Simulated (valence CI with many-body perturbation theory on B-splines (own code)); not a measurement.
## Bh4+: electric-dipole lines

Computed by configuration interaction combined with many-body perturbation theory (CI+MBPT): three valence electrons over a frozen Dirac-Fock core [Rn] 5f14, radial functions for each j: 9 s, 9 p, 10 d, 8 f, 5 g, 3 h, 1 i, with the one-electron correlation potential Σ1 (screened to all orders), the two-electron term Σ2, the three-electron term Σ3, Breit, model QED; selected single and double excitations, second order for the rest, scaled by the run's own slope (own B-spline code, finite nucleus).

No measured spectrum was set against this ion. As an estimate, terms of the open shell hold to 2 to 4 % of their energy, and close levels can change places; different configurations can be misplaced against each other by 1,000 to 8,000 cm⁻¹. Core correlation moves these levels by up to 17000 cm⁻¹, and in measured spectra 5 to 20 % of such shifts remained as error; rates that hang on mixing are uncertain with them.

Lines 1 to 50 of 209 in falling wavelength, among levels below 145030 cm⁻¹, chosen from the strongest by gf and those to the six lowest levels. Wavelengths and rates use the calculated energies, so an error of 2000 cm⁻¹ moves a line at 2003 Å by 4 % and its rate by three times that or more. Electric multipoles are in the length gauge, E1 and E2 with the static RPA response of the core. Weak lines are less certain than strong ones. Lines between different terms over intervals too small for the method are left out, as are lines whose strength nearly cancels. Where a level lies close to another of its J and parity, the split of strength between their lines is uncertain. The highest levels of a list are the least certain.

Levels are named by their leading jj configuration (3d3/2^4 stands for four electrons in 3d with j = 3/2), which in mixed levels can hold well under half, so a name can repeat and another be missing. Letters in brackets count levels of one name in rising energy.

```tsv
λ vac (Å)	Upper	Lower	A (s⁻¹)	S (a.u.) with core polarisation	S without
2003	(6d3/2 7s 7p1/2) J=5/2	(6d3/2 7s^2) J=3/2	4.04e+07	9.61e-01	1.35e+00
1992	(6d5/2 7s 7p1/2) J=5/2	(6d5/2 7s^2) J=5/2	1.85e+07	4.32e-01	5.99e-01
1991	(6d3/2 6d5/2 7p1/2) J=9/2	(6d5/2^2 7s) J=9/2	1.16e+07	4.54e-01	6.20e-01
1946	(6d5/2^2 7p1/2) J=5/2	(6d5/2^2 7s) J=3/2	6.60e+07	1.44e+00	1.96e+00
1908	(6d3/2 6d5/2 7p1/2) J=3/2 [b]	(6d3/2 6d5/2 7s) J=1/2	5.50e+07	7.54e-01	1.02e+00
1886	(6d3/2 7s 7p1/2) J=3/2 [b]	(6d3/2 7s^2) J=3/2	3.71e+07	4.91e-01	6.79e-01
1882	(6d3/2 6d5/2 7p1/2) J=7/2 [a]	(6d3/2 6d5/2 7s) J=5/2 [c]	5.16e+07	1.36e+00	1.85e+00
1837	(6d5/2 7s 7p1/2) J=7/2	(6d5/2 7s^2) J=5/2	4.83e+07	1.18e+00	1.66e+00
1779	(6d3/2 6d5/2 7p1/2) J=9/2	(6d3/2 6d5/2 7s) J=7/2 [b]	1.19e+08	3.32e+00	4.52e+00
1718	(6d3/2 6d5/2 7p1/2) J=3/2 [a]	(6d3/2 6d5/2 7s) J=5/2 [c]	3.85e+07	3.85e-01	5.23e-01
1698	(6d3/2 6d5/2 7p1/2) J=7/2 [b]	(6d3/2 6d5/2 7s) J=7/2 [b]	9.71e+07	1.88e+00	2.56e+00
1680	(6d5/2^2 7p1/2) J=7/2	(6d5/2^2 7s) J=7/2	8.63e+07	1.62e+00	2.21e+00
1680	(6d3/2 6d5/2 7p1/2) J=5/2 [b]	(6d3/2 6d5/2 7s) J=3/2 [c]	9.14e+07	1.28e+00	1.76e+00
1637	(6d5/2^2 7p1/2) J=9/2	(6d5/2^2 7s) J=7/2	2.05e+08	4.43e+00	6.06e+00
1623	(6d3/2^2 7p1/2) J=5/2	(6d3/2^2 7s) J=5/2	1.84e+08	2.33e+00	3.18e+00
1615	(6d5/2^2 7p1/2) J=5/2	(6d5/2^2 7s) J=5/2 [b]	4.80e+07	5.99e-01	8.14e-01
1605	(6d3/2 6d5/2 7p1/2) J=3/2 [a]	(6d3/2 6d5/2 7s) J=5/2 [b]	1.57e+08	1.28e+00	1.76e+00
1604	(6d5/2^2 7p1/2) J=3/2	(6d5/2^2 7s) J=5/2 [b]	1.40e+08	1.14e+00	1.57e+00
1586	(6d3/2 6d5/2 7p1/2) J=3/2 [a]	(6d3/2 6d5/2 7s) J=3/2 [b]	4.83e+07	3.81e-01	5.23e-01
1574	(6d3/2 7s 7p1/2) J=5/2	(6d5/2^3) J=3/2	2.86e+07	3.30e-01	4.55e-01
1569	(6d3/2^2 7p1/2) J=5/2	(6d3/2^2 7s) J=3/2	3.26e+08	3.73e+00	5.13e+00
1569	(6d3/2 6d5/2 7p1/2) J=9/2	(6d5/2^3) J=9/2	3.61e+07	6.89e-01	9.45e-01
1568	(6d3/2^2 7p1/2) J=1/2	(6d3/2^2 7s) J=1/2	3.43e+08	1.31e+00	1.79e+00
1533	(6d3/2 6d5/2 7p1/2) J=5/2 [b]	(6d3/2 6d5/2 7s) J=5/2 [b]	7.53e+07	8.03e-01	1.08e+00
1516	(6d3/2 6d5/2 7p1/2) J=5/2 [b]	(6d3/2 6d5/2 7s) J=3/2 [b]	4.61e+07	4.76e-01	6.54e-01
1513	(6d3/2 6d5/2 7p1/2) J=7/2 [a]	(6d3/2 6d5/2^2) J=5/2	5.14e+07	7.03e-01	9.70e-01
1513	(6d5/2^2 7p1/2) J=7/2	(6d5/2^2 7s) J=9/2	3.02e+08	4.13e+00	5.68e+00
1507	(6d3/2 6d5/2 7p1/2) J=1/2	(6d3/2 6d5/2 7s) J=3/2 [b]	2.43e+08	8.19e-01	1.13e+00
1506	(6d3/2 6d5/2 7p1/2) J=7/2 [b]	(6d5/2^3) J=9/2	9.29e+07	1.25e+00	1.71e+00
1492	(6d3/2 6d5/2 7p1/2) J=7/2 [a]	(6d3/2 6d5/2 7s) J=5/2 [a]	1.34e+08	1.76e+00	2.42e+00
1477	(6d5/2^2 7p1/2) J=9/2	(6d5/2^2 7s) J=9/2	2.90e+08	4.62e+00	6.35e+00
1475	(6d3/2 6d5/2 7p1/2) J=5/2 [a]	(6d3/2 6d5/2 7s) J=5/2 [a]	1.40e+08	1.33e+00	1.82e+00
1472	(6d3/2 6d5/2 7p1/2) J=7/2 [a]	(6d3/2 6d5/2 7s) J=7/2 [a]	3.09e+08	3.89e+00	5.34e+00
1460	(6d3/2^2 7p1/2) J=5/2	(6d3/2^2 6d5/2) J=7/2	2.26e+06	2.09e-02	2.84e-02
1455	(6d3/2 6d5/2 7p1/2) J=5/2 [a]	(6d3/2 6d5/2 7s) J=7/2 [a]	3.80e+08	3.47e+00	4.77e+00
1448	(6d3/2^2 7p1/2) J=3/2	(6d3/2^2 7s) J=5/2	4.11e+08	2.46e+00	3.34e+00
1441	(6d3/2 6d5/2 7p1/2) J=9/2	(6d3/2 6d5/2 7s) J=9/2	3.08e+08	4.56e+00	6.26e+00
1441	(6d3/2 6d5/2 7p1/2) J=5/2 [b]	(6d3/2 6d5/2 7s) J=3/2 [a]	3.47e+07	3.07e-01	4.31e-01
1432	(6d3/2 6d5/2 7p1/2) J=1/2	(6d3/2 6d5/2 7s) J=3/2 [a]	2.49e+08	7.21e-01	9.94e-01
1420	(6d3/2^2 7p1/2) J=5/2	(6d3/2^2 6d5/2) J=3/2	4.85e+07	4.11e-01	5.68e-01
1418	(6d3/2^2 7p1/2) J=1/2	(6d3/2 6d5/2^2) J=1/2	1.32e+08	3.71e-01	5.12e-01
1417	(6d3/2 6d5/2 7p1/2) J=3/2 [b]	(6d3/2 6d5/2 7s) J=3/2 [b]	2.46e+08	1.38e+00	1.90e+00
1406	(6d3/2 6d5/2 7p1/2) J=3/2 [a]	(6d3/2 6d5/2^2) J=5/2	6.29e+07	3.45e-01	4.75e-01
1405	(6d3/2^2 7p1/2) J=3/2	(6d3/2^2 7s) J=3/2	1.65e+08	9.06e-01	1.22e+00
1400	(6d3/2 6d5/2 7p1/2) J=9/2	(6d3/2 6d5/2^2) J=7/2 [b]	1.67e+08	2.26e+00	3.10e+00
1392	(6d5/2^2 7p1/2) J=5/2	(6d5/2^2 7s) J=5/2 [a]	2.11e+08	1.69e+00	2.35e+00
1388	(6d3/2 6d5/2 7p1/2) J=7/2 [b]	(6d3/2 6d5/2 7s) J=9/2	3.76e+08	3.98e+00	5.45e+00
1387	(6d3/2 6d5/2 7p1/2) J=3/2 [a]	(6d3/2 6d5/2 7s) J=5/2 [a]	1.33e+08	7.02e-01	9.83e-01
1387	(6d5/2^2 7p1/2) J=7/2	(6d3/2 6d5/2 7s) J=7/2 [b]	1.02e+08	1.08e+00	1.50e+00
1384	(6d5/2^2 7p1/2) J=3/2	(6d5/2^2 7s) J=5/2 [a]	2.78e+08	1.45e+00	1.98e+00
```

The run behind this took 3.7 min (wall time) on one thread of Intel Xeon at 2.3 GHz. The host was shared with other jobs, which can slow a run.
